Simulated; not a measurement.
```yaml
crystal:
  periodic: [true, true, true]
  atoms:
    - {symbol: C, position_ang: [-0.678466, 1.518102, -0.666999]}
    - {symbol: Si, position_ang: [0.006236, -0.033012, 0.002241]}
    - {symbol: C, position_ang: [1.179283, 0.059733, 1.394166]}
    - {symbol: C, position_ang: [-0.494122, -1.626075, -0.725687]}
    - {symbol: H, position_ang: [0.139735, 2.165730, -1.004686]}
    - {symbol: H, position_ang: [-1.191675, 2.068562, 0.130770]}
    - {symbol: H, position_ang: [-1.370606, 1.352645, -1.493015]}
    - {symbol: H, position_ang: [2.031383, 0.692027, 1.116800]}
    - {symbol: H, position_ang: [1.541652, -0.919119, 1.708322]}
    - {symbol: H, position_ang: [0.697464, 0.557441, 2.244930]}
    - {symbol: H, position_ang: [-0.252028, -1.626541, -1.796004]}
    - {symbol: H, position_ang: [-1.585239, -1.725219, -0.664496]}
    - {symbol: H, position_ang: [-0.023618, -2.484284, -0.246333]}
basis:
  gaussian: {orbitals: aug-cc-pVDZ}
total_charge: 1
hamiltonian: {xc: {name: B97M-V}}
scf: {lower_state_search: off}
output: {forces: true}
```

```sh
$ dft run in.yaml --threads 2 --pin off --events-out ev --progress --plain --max-ram 32768MiB --backend cpu
```

Output, abridged:

```
Error: YAML parse error: error: line 2 column 3: crystal: missing field `lattice` (a structure is typed as `lattice` and `atoms`, a molecule's as `atoms` in Å alone, or read from a run's directory, `checkpoint`)
 --> <input>:2:3
1 | crystal:
2 |   periodic: [true, true, true]
3 |   atoms:
4 |     - {symbol: C, position_ang: [-0.678466, 1.518102, -0.666999]}
```

Task: What is wrong with this run?

Result: The molecule is marked periodic without a cell. The program refused the input.
